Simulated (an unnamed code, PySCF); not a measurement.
This triplet is an excited state, 1.64 eV above the relaxed singlet at the level frozen-core CCSD(T)/cc-pVTZ // B3LYP-D3(BJ)/def2-TZVP (unnamed code).

B3LYP has the VWN-RPA correlation part, as in Gaussian. 

All values below come from B3LYP-D3(BJ)/def2-TZVP in PySCF 2.14.0.

```python
import json, numpy as np
from pyscf import gto, dft
from fastk import lowrank_exchange
atoms = """
C     -1.124045    -0.124724    -0.236224
C      0.280386    -0.371543    -0.632019
N      1.397391     0.219298    -0.092597
H     -1.400939     0.931084    -0.370127
H     -1.293565    -0.369147     0.822497
H     -1.806617    -0.729289    -0.833733
H      1.922479     0.833319    -0.705408
H      2.024903    -0.389002     0.421666
"""
def scf(charge, spin, dm0=None):
    mol = gto.M(atom=atoms, basis='def2-tzvp', ecp={}, charge=charge, spin=spin, verbose=4, max_memory=1680)
    mf = dft.KS(mol, xc='b3lyp').density_fit(auxbasis="def2-universal-jkfit")
    mf.disp = 'd3bj'
    mf.grids.level = 3
    mf.conv_tol = 1e-8
    mf.max_cycle = 60
    mf.kernel(dm0)
    if not mf.converged:
        mf = mf.newton().run(mf.mo_coeff, mf.mo_occ).undo_soscf()
    return mf
mf = scf(0, 2)
lowrank_exchange(mf)  # same exchange matrices as the stock routine, built faster for response steps
mo, _, stable, _ = mf.stability(return_status=True)
if not stable:
    mf.kernel(mf.make_rdm1(mo, mf.mo_occ))
e, occ = np.ravel(mf.mo_energy), np.ravel(mf.mo_occ)
ev = 27.211386245988
occupied, empty = np.sort(e[occ > 0]) * ev, np.sort(e[occ == 0]) * ev
print("highest occupied levels (eV):", np.round(occupied[-6:], 3))
print("lowest empty levels (eV):", np.round(empty[:6], 3))
res = dict(converged=bool(mf.converged), energy=mf.e_tot, dispersion=float(mf.get_dispersion()) if mf.do_disp() else 0.0, nlc=bool(mf.do_nlc()), nao=mf.mol.nao, cycles=mf.cycles,
           occupied=occupied[-8:].tolist(), empty=empty[:8].tolist(), dipole=mf.dip_moment().tolist(), s2=float(mf.spin_square()[0]),
           mulliken=mf.mulliken_pop(verbose=3)[1].tolist(), meta_lowdin=mf.mulliken_meta(verbose=3)[1].tolist())
res["spin_pop"] = mf.mulliken_spin_pop(verbose=3)[1].tolist()
json.dump(res, open("result.json", "w"))
```

Output (fastk is a local helper that only speeds up exchange builds; the second block of atomic charges is the meta-Löwdin one):

```
nuclear repulsion = 69.0108822979212
number of shells = 53
number of NR pGTOs = 178
number of NR cGTOs = 123
basis = def2-tzvp
ecp = {}

******** <class 'pyscf.df.df_jk.DFUKS'> ********
method = DFUKS
initial guess = minao
damping factor = 0
level_shift factor = 0
DIIS = <class 'pyscf.scf.diis.CDIIS'>
diis_start_cycle = 1
diis_space = 8
diis_damp = 0
SCF conv_tol = 1e-08
SCF conv_tol_grad = None
SCF max_cycles = 60
direct_scf = False
number electrons alpha = 13  beta = 11
XC library pyscf.dft.libxc version 7.1.2
    S. Lehtola, C. Steigemann, M. J. T. Oliveira, and M. A. L. Marques,  SoftwareX 7, 1–5 (2018)
XC functionals = b3lyp
    P. J. Stephens, F. J. Devlin, C. F. Chabalowski, and M. J. Frisch,  J. Phys. Chem. 98, 11623 (1994)
radial grids:
    Treutler-Ahlrichs [JCP 102, 346 (1995); DOI:10.1063/1.469408] (M4) radial grids

becke partition: Becke, JCP 88, 2547 (1988); DOI:10.1063/1.454033
grids dens level: 3
symmetrized grids: False
small_rho_cutoff = 0
tot grids = 91184
******** <class 'pyscf.df.df.DF'> ********
auxbasis = def2-universal-jkfit
Calc dispersion correction with DFTD3.
Parameters: xc=b3lyp, version=d3bj, atm=False
init E= -134.04704407103
  alpha nocc = 13  HOMO = -0.144081917778085  LUMO = 0.00733353211817482
  beta  nocc = 11  HOMO = -0.35888167834112  LUMO = -0.172342625692995

WARN: HOMO -0.144081917778085 >= LUMO -0.172342625692995

cycle= 1 E= -133.873179116792  delta_E= 0.174  |g|= 0.239  |ddm|= 1.57
  alpha nocc = 13  HOMO = -0.138482953708751  LUMO = 0.0351280606015875
  beta  nocc = 11  HOMO = -0.260336824523346  LUMO = -0.0135527504714085
  HOMO = -0.138482953709  LUMO = -0.0135527504714  gap/eV = 3.39952
cycle= 2 E= -133.87270257122  delta_E= 0.000477  |g|= 0.262  |ddm|= 0.557
  alpha nocc = 13  HOMO = -0.183946374212467  LUMO = 0.0276968562968598
  beta  nocc = 11  HOMO = -0.30803739682317  LUMO = -0.0534620213071458
  HOMO = -0.183946374212  LUMO = -0.0534620213071  gap/eV = 3.55066
cycle= 3 E= -133.907087371695  delta_E= -0.0344  |g|= 0.0259  |ddm|= 0.368
  alpha nocc = 13  HOMO = -0.185553628281964  LUMO = 0.033404781781325
  beta  nocc = 11  HOMO = -0.299908337366066  LUMO = -0.0486225853350275
  HOMO = -0.185553628282  LUMO = -0.048622585335  gap/eV = 3.72608
cycle= 4 E= -133.907447524516  delta_E= -0.00036  |g|= 0.0159  |ddm|= 0.0518
  alpha nocc = 13  HOMO = -0.184705156990252  LUMO = 0.032432343263924
  beta  nocc = 11  HOMO = -0.302535793352785  LUMO = -0.0469708400719086
  HOMO = -0.18470515699  LUMO = -0.0469708400719  gap/eV = 3.74794
cycle= 5 E= -133.907571191018  delta_E= -0.000124  |g|= 0.00881  |ddm|= 0.0188
  alpha nocc = 13  HOMO = -0.185865132780786  LUMO = 0.0325846271924917
  beta  nocc = 11  HOMO = -0.301782784340684  LUMO = -0.0466125440949909
  HOMO = -0.185865132781  LUMO = -0.046612544095  gap/eV = 3.78926
cycle= 6 E= -133.907607952648  delta_E= -3.68e-05  |g|= 0.00145  |ddm|= 0.00945
  alpha nocc = 13  HOMO = -0.185792928455469  LUMO = 0.0327671520625898
  beta  nocc = 11  HOMO = -0.301578555073906  LUMO = -0.0463202257889189
  HOMO = -0.185792928455  LUMO = -0.0463202257889  gap/eV = 3.79525
cycle= 7 E= -133.907610062089  delta_E= -2.11e-06  |g|= 0.000544  |ddm|= 0.00394
  alpha nocc = 13  HOMO = -0.18594035377963  LUMO = 0.0328088657349355
  beta  nocc = 11  HOMO = -0.301627911901942  LUMO = -0.0463849322783883
  HOMO = -0.18594035378  LUMO = -0.0463849322784  gap/eV = 3.79750
cycle= 8 E= -133.907610262191  delta_E= -2e-07  |g|= 0.000242  |ddm|= 0.00119
  alpha nocc = 13  HOMO = -0.18588768013005  LUMO = 0.0328164243352234
  beta  nocc = 11  HOMO = -0.301609630130944  LUMO = -0.0463446700875708
  HOMO = -0.18588768013  LUMO = -0.0463446700876  gap/eV = 3.79716
cycle= 9 E= -133.907610295084  delta_E= -3.29e-08  |g|= 7.4e-05  |ddm|= 0.000413
  alpha nocc = 13  HOMO = -0.185902594911604  LUMO = 0.0328135378139223
  beta  nocc = 11  HOMO = -0.301625580045229  LUMO = -0.0463598514657612
  HOMO = -0.185902594912  LUMO = -0.0463598514658  gap/eV = 3.79715
cycle= 10 E= -133.907610298669  delta_E= -3.59e-09  |g|= 1.56e-05  |ddm|= 9.69e-05
  alpha nocc = 13  HOMO = -0.1858995524707  LUMO = 0.0328150882376868
  beta  nocc = 11  HOMO = -0.301624601475236  LUMO = -0.0463564514922229
  HOMO = -0.185899552471  LUMO = -0.0463564514922  gap/eV = 3.79716
Extra cycle  E= -133.907610298817  delta_E= -1.48e-10  |g|= 1.16e-05  |ddm|= 3.88e-05
converged SCF energy = -133.907610298817  <S^2> = 2.0058704  2S+1 = 3.003911
uhf_internal: lowest eigs of H = [0.33055446 0.33469828 0.39826901]
<class 'pyscf.df.df_jk.DFUKS'> wavefunction is stable in the internal stability analysis
highest occupied levels (eV): [-10.828 -10.818  -9.306  -8.208  -5.177  -5.059]
lowest empty levels (eV): [-1.261 -0.651  0.707  0.893  1.811  1.916]
Calc dispersion correction with DFTD3.
Parameters: xc=b3lyp, version=d3bj, atm=False
Dipole moment(X, Y, Z, Debye):  1.03477,  0.45176,  0.39619
 ** Mulliken atomic charges   ( Nelec_alpha | Nelec_beta ) **
charge of  0C =     -0.24626  (     3.08697      3.15929 )
charge of  1C =     -0.09424  (     3.89889      2.19535 )
charge of  2N =     -0.42455  (     3.78431      3.64024 )
charge of  3H =      0.09587  (     0.48974      0.41439 )
charge of  4H =      0.09586  (     0.48976      0.41437 )
charge of  5H =      0.11382  (     0.44728      0.43890 )
charge of  6H =      0.22976  (     0.40151      0.36873 )
charge of  7H =      0.22974  (     0.40154      0.36873 )
 ** Mulliken pop alpha/beta on meta-lowdin orthogonal AOs **
 ** Mulliken atomic charges   ( Nelec_alpha | Nelec_beta ) **
charge of  0C =     -0.33161  (     3.15889      3.17272 )
charge of  1C =     -0.08095  (     3.86231      2.21863 )
charge of  2N =     -0.41169  (     3.79427      3.61742 )
charge of  3H =      0.11213  (     0.47526      0.41261 )
charge of  4H =      0.11213  (     0.47529      0.41258 )
charge of  5H =      0.12664  (     0.43836      0.43500 )
charge of  6H =      0.23668  (     0.39780      0.36552 )
charge of  7H =      0.23667  (     0.39782      0.36551 )
 ** Mulliken Spin Density (per atom)  **
spin density of  0 C =     -0.07232
spin density of  1 C =      1.70353
spin density of  2 N =      0.14407
spin density of  3 H =      0.07536
spin density of  4 H =      0.07539
spin density of  5 H =      0.00839
spin density of  6 H =      0.03278
spin density of  7 H =      0.03281
```

Cost: around 70 core-seconds (rough).
